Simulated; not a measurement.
Effect of the nuclear size on neutral flerovium, [Rn] 5f14 6d10 7s2 7p2. All-electron calculation, Dirac Kohn-Sham, LDA (Slater exchange, Perdew-Wang correlation), spin-unpolarised, spherical densities, finite nucleus; open shells fill j = l - 1/2 first; Fermi nuclear charge, rms radius 6.1 fm. Program: a radial shooting solver on a logarithmic mesh with Libxc functionals. The rms radius is varied about that value; shifts are against it.

rms radius (fm)  total energy shift (eV)  density at nucleus (e/bohr^3)  1s1/2 shift (meV)  2s1/2 shift (meV)  5p1/2 shift (meV)  6s1/2 shift (meV)  6p1/2 shift (meV)  7s1/2 shift (meV)  7p1/2 shift (meV)
5.1575                              -967                      4.919e+07            -340000             -74400               -298               -388              -54.6              -44.9               1.14
5.658                               -456                      4.495e+07            -160000             -35100               -141               -183              -25.8              -21.1              0.536
6.1036                                 0                      4.175e+07              0.000              0.000              0.000              0.000              0.000              0.000              0.000
6.7018                               614                      3.812e+07             216000              47200                190                246               35.0               28.4             -0.715
7.2572                              1190                      3.527e+07             417000              91000                368                474               67.7               54.6              -1.37

Slopes of the eigenvalues against <r^2> in GHz/fm^2, as finite differences over the two radii next to the reference (eigenvalue slopes, not the field-shift constants of lines): 1s1/2 7060000, 2s1/2 1540000, 5p1/2 6200, 6s1/2 8040, 6p1/2 1140, 7s1/2 928, 7p1/2 -23.4.

Cost: 5 timed runs behind this took 0.22 s of wall time each, on one thread of Arm Neoverse V2. The hosts were shared with other jobs, which can slow a run.
